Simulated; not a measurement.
Born–Oppenheimer molecular dynamics of ClH3Sn (5 atoms, charge 0, multiplicity 1). It starts from a relaxed structure.

Method: RKS PBE/def2-SVP.

```
ensemble                      : NVE (Milne-controlled integrator)
time step                     : 0.25 fs
steps asked                   : 250
starting velocities drawn for : 1000 K
seed                          : 46941
```

Frames 2.5 fs apart, positions in Å, forces in eV/Å.

Velocities at 0.0 fs (Å/ps):

```
Sn -0.47 1.14 -0.03
H -13.09 -56.34 -11.79
Cl 1.45 -0.94 -0.59
H -7.77 -42.95 2.88
H 25.07 -1.32 33.16
```

```xyz
5
Properties=species:S:1:pos:R:3:forces:R:3 time_fs=0.0 energy_less_start_eV=0.000 T=1000
Sn -0.046 0.000 0.017 0.00 0.00 0.00
H 0.046 0.000 1.739 0.00 0.00 -0.01
Cl 2.196 0.000 -0.775 0.00 0.00 0.00
H -0.781 1.433 -0.601 0.00 -0.01 0.00
H -0.781 -1.433 -0.601 0.00 0.01 0.00
5
Properties=species:S:1:pos:R:3:forces:R:3 time_fs=2.5 energy_less_start_eV=0.079 T=797
Sn -0.048 0.003 0.017 0.66 -0.66 0.35
H 0.014 -0.139 1.713 0.08 0.20 0.31
Cl 2.200 -0.002 -0.777 -0.06 0.06 0.03
H -0.805 1.335 -0.597 -0.42 0.90 -0.34
H -0.721 -1.441 -0.522 -0.26 -0.50 -0.35
5
Properties=species:S:1:pos:R:3:forces:R:3 time_fs=5.0 energy_less_start_eV=0.165 T=575
Sn -0.048 0.005 0.017 0.80 -1.04 0.52
H -0.014 -0.266 1.704 0.12 0.40 0.31
Cl 2.203 -0.005 -0.778 -0.13 0.13 0.06
H -0.851 1.287 -0.612 -0.49 1.06 -0.38
H -0.676 -1.478 -0.462 -0.30 -0.55 -0.50
5
Properties=species:S:1:pos:R:3:forces:R:3 time_fs=7.5 energy_less_start_eV=0.190 T=509
Sn -0.049 0.007 0.017 0.23 -1.11 0.31
H -0.034 -0.369 1.712 0.14 0.61 0.05
Cl 2.207 -0.007 -0.780 -0.20 0.18 0.09
H -0.925 1.298 -0.648 -0.02 0.34 0.00
H -0.648 -1.544 -0.431 -0.14 -0.02 -0.45
5
Properties=species:S:1:pos:R:3:forces:R:3 time_fs=10.0 energy_less_start_eV=0.288 T=258
Sn -0.049 0.009 0.018 -0.38 -1.19 0.04
H -0.046 -0.435 1.723 0.14 0.77 -0.18
Cl 2.210 -0.008 -0.781 -0.25 0.23 0.11
H -0.999 1.329 -0.683 0.47 -0.36 0.37
H -0.628 -1.611 -0.428 0.02 0.56 -0.35
5
Properties=species:S:1:pos:R:3:forces:R:3 time_fs=12.5 energy_less_start_eV=0.367 T=55
Sn -0.050 0.009 0.018 -0.61 -1.27 -0.17
H -0.050 -0.457 1.725 0.13 0.80 -0.23
Cl 2.212 -0.010 -0.782 -0.29 0.26 0.13
H -1.047 1.341 -0.698 0.70 -0.63 0.52
H -0.608 -1.646 -0.445 0.08 0.84 -0.26
5
Properties=species:S:1:pos:R:3:forces:R:3 time_fs=15.0 energy_less_start_eV=0.311 T=198
Sn -0.050 0.009 0.019 -0.46 -1.27 -0.30
H -0.046 -0.430 1.714 0.12 0.71 -0.08
Cl 2.214 -0.011 -0.782 -0.31 0.28 0.14
H -1.055 1.317 -0.682 0.62 -0.48 0.44
H -0.583 -1.633 -0.477 0.03 0.75 -0.21
5
Properties=species:S:1:pos:R:3:forces:R:3 time_fs=17.5 energy_less_start_eV=0.196 T=493
Sn -0.051 0.009 0.019 0.09 -1.23 -0.26
H -0.035 -0.363 1.699 0.11 0.53 0.21
Cl 2.216 -0.011 -0.783 -0.31 0.30 0.15
H -1.027 1.267 -0.642 0.23 0.10 0.12
H -0.557 -1.577 -0.522 -0.11 0.31 -0.22
5
Properties=species:S:1:pos:R:3:forces:R:3 time_fs=20.0 energy_less_start_eV=0.169 T=563
Sn -0.052 0.008 0.019 0.85 -1.21 0.03
H -0.018 -0.263 1.696 0.09 0.32 0.40
Cl 2.217 -0.011 -0.783 -0.29 0.30 0.15
H -0.987 1.224 -0.595 -0.35 0.91 -0.31
H -0.538 -1.504 -0.581 -0.29 -0.32 -0.28
5
Properties=species:S:1:pos:R:3:forces:R:3 time_fs=22.5 energy_less_start_eV=0.152 T=609
Sn -0.053 0.006 0.020 1.12 -0.95 0.28
H 0.005 -0.144 1.715 0.05 0.15 0.26
Cl 2.217 -0.010 -0.783 -0.28 0.29 0.15
H -0.966 1.233 -0.565 -0.52 1.15 -0.44
H -0.537 -1.448 -0.655 -0.38 -0.64 -0.25
5
Properties=species:S:1:pos:R:3:forces:R:3 time_fs=25.0 energy_less_start_eV=0.076 T=803
Sn -0.053 0.004 0.020 0.61 -0.33 0.11
H 0.031 -0.017 1.749 -0.01 -0.03 -0.14
Cl 2.217 -0.009 -0.783 -0.26 0.26 0.15
H -0.972 1.305 -0.559 -0.05 0.44 -0.16
H -0.557 -1.427 -0.743 -0.29 -0.34 0.04
5
Properties=species:S:1:pos:R:3:forces:R:3 time_fs=27.5 energy_less_start_eV=0.115 T=703
Sn -0.052 0.002 0.020 0.01 0.26 -0.24
H 0.056 0.109 1.776 -0.07 -0.23 -0.47
Cl 2.217 -0.008 -0.782 -0.26 0.21 0.14
H -0.981 1.404 -0.562 0.43 -0.40 0.14
H -0.594 -1.425 -0.828 -0.10 0.15 0.43
```

Of the whole run (62 fs, mean temperature of the second half 456 K): The conserved energy stayed within 0.00021 meV per atom of its start (net change -0.0002 meV per atom), so the integration is sound. Over the second half the temperature averaged 0.46 of the 1000 K drawn at the start: a run that starts near a minimum puts about half its kinetic energy into the potential. A run of 0.062 ps of so small a system gives no equilibrium averages.

Run time: 4.9 min on 1 thread of Arm Neoverse V1, on a shared host, peak memory 0.099 GiB.
